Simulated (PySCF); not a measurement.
Cost of excited-state runs on fac-Fe(ttcn)Cl3 (SMILES [Cl][Fe]12([Cl])([Cl])<-[S]3CC[S]->1CC[S]->2CC3), doublet

Bonds: Fe1-S2, Fe1-S5, Fe1-S8, Fe1-Cl23, Fe1-Cl24, Fe1-Cl25, S2-C3, S2-C10, C3-C4, C4-S5, S5-C6, C6-C7, C7-S8, S8-C9, C9-C10. C3 carries H11, H12; C4 carries H13, H14; C6 carries H15, H16; C7 carries H17, H18; C9 carries H19, H20; C10 carries H21, H22.

PySCF with density fitting, on 4 threads of an Arm Neoverse V2, shared host. Command: `OMP_NUM_THREADS=4 python excited_run.py task.json out`

Q: How long does this run take, and how much memory?
- open-shell absorption, BHandHLYP/def2-SVP (def2-TZVP on Fe); 15 states; full response; IEF-PCM methanol

A: 
```tsv
run	level	basis functions	wall time	peak memory (GiB)
open-shell absorption	BHandHLYP/def2-SVP (def2-TZVP on Fe)	297	14 min	2.1
```
Times from a shared host are rough.
